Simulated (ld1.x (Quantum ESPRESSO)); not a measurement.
# PBE TM dataset for oxygen (O), scalar-relativistic all-electron reference.

ld1.x (Quantum ESPRESSO) 7.5 input, shortened:

```
&input
   title='O', zed=8., rel=1, dft='PBE', iswitch=3,
   config='[He] 2s2 2p4'
 /
 &inputp
   pseudotype=2, tm=.true., lloc=0,
   nlcc=.true., new_core_ps=.true., rcore=0.50
 /
2
2P  2  1   4.00   0.00  2.00  2.00  0.0
2S  1  0   2.00   0.00  0.65  0.65  0.0
 &test
   configts(1)='2s2 2p4'
 /
```

All-electron outer shells of the reference configuration (PBE, scalar-relativistic, ld1.x):

```
shell  level (eV)  outermost node (bohr)  outermost maximum (bohr)
   1s     -514.70                      –                      0.13
   2s      -23.96                   0.28                      0.87
   2p       -9.03                      –                      0.82
```

What the tests gave:

| Item | Value |
| --- | --- |
| Cutoffs needed | 140 Ry and 300 Ry (the cutoffs (Ry, on a coarse ladder) from which the occupation-weighted sum of valence levels, in a spherical-Bessel basis at the reference potential, stays within 10 and 1 mRy of its value at 400 Ry) |
| Ghost test | no extra level below or beside the all-electron valence levels (p, s, d, f tested) (spherical-Bessel basis up to 400 Ry, 20 bohr box) |
| Largest excitation error | +6193 meV (all-electron minus pseudo) for 2s2 2p0, out of 7 test configurations |

Generation and tests took about 0.75 s on one core of a shared server CPU.
